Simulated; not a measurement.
```yaml
crystal:
  periodic: [false, false, false]
  atoms:
    - {symbol: Ru, position_ang: [0.600702, 0.872547, 0.211890]}
    - {symbol: Ru, position_ang: [-0.587125, -0.879357, -0.219309]}
    - {symbol: Br, position_ang: [0.247230, -2.009820, -2.123300]}
    - {symbol: Br, position_ang: [0.543983, 2.379379, -1.611255]}
    - {symbol: Br, position_ang: [-0.264258, 1.988262, 2.109479]}
    - {symbol: Br, position_ang: [2.850445, 0.273545, 0.634782]}
    - {symbol: Br, position_ang: [-0.557954, -2.369100, 1.618487]}
    - {symbol: Br, position_ang: [-2.833012, -0.255447, -0.620773]}
basis:
  gaussian: {orbitals: def2-TZVP}
total_charge: 1
magnetization: {spin_polarized: true, initial_magnetization: 1}
hamiltonian: {xc: pbe0, dispersion: d4}
scf: {omitted_lower_state_checks: [starts]}
output: {orbitals: {seedname: orbitals}}
```

```sh
$ dft run in.yaml --threads 4 --pin off --events-out ev --progress --plain --max-ram 6963MiB
```

Task: Does this run fit into the memory that it is given?

Result: No. It has 368 basis functions, and the program plans for 8 GiB where 7 GiB are given.

The PBE0-D4/def2-TZVP single point behind this (8 atoms in its input) lasted 4.5 s of wall time on 4 threads of Arm Neoverse V2. The host was shared, and the program was a development build.
